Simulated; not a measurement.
Reactions of H$_{4}$NOSb (`[NH2][SbH][OH]`).

Calculated with an electronic-structure code (gas phase, PBE0-D4/def2-TZVP geometries, no zero-point term in ΔE). CBS: MP2 limit from def2 TZ/QZ plus the TZ coupled-cluster correction, frozen cores. This one scheme is used for every species. def2 core potentials past Kr. For Br, Ge, Sb outer-core shells are correlated without core-valence functions, which leaves a few kJ/mol of doubt a bond. Scalar relativity is left out up to krypton. Each species was taken in one conformer, which may not be the lowest.

Problem. Order these by ΔE at CCSD(T)/CBS, lowest first. (Best estimate.)
A. `[NH2][SbH][OH]` + `OB(F)Br` → `[OH][SbH][Br]` + `NB(O)F`
B. `[NH2][SbH][OH]` + `[SiH3]BN[SiH3]` → `[NH2][SbH][SiH3]` + `OBN[SiH3]`
C. `[NH2][SbH][OH]` + HBr → `[OH][SbH][Br]` + NH₃
D. `[NH2][SbH][OH]` + `C=N` → `C=[N][SbH][OH]` + NH₃
E. `[NH2][SbH][OH]` + `N=[C]([SiH3])[GeH3]` → `[OH][SbH][SiH3]` + `N=[C](N)[GeH3]`
F. `[NH2][SbH][OH]` + `C[SiH](F)[SiH2]S` → `[CH3][Sb]([NH2])[OH]` + `F[SiH2][SiH2]S`

Solution. B (-1.55 eV), A (-1.25 eV), C (-1.01 eV), E (-0.24 eV), D (-0.07 eV), F (+0.07 eV).

Largest T1 diagnostic: 0.015, for `C=[N][SbH][OH]`.

Wall-clock times of runs on species here (2 to 12 atoms): PBE0-D4/def2-TZVP relaxation (17 runs), 2.4 s to 2.7 min each; PBE0-D4/def2-TZVP vibrational analysis (13 runs), 3.5 s to 4.4 min each. They ran on 2 to 4 threads of various AMD EPYC, Arm Neoverse and Intel Xeon processors (where recorded). Some hosts were shared with other jobs. The program was a development build.
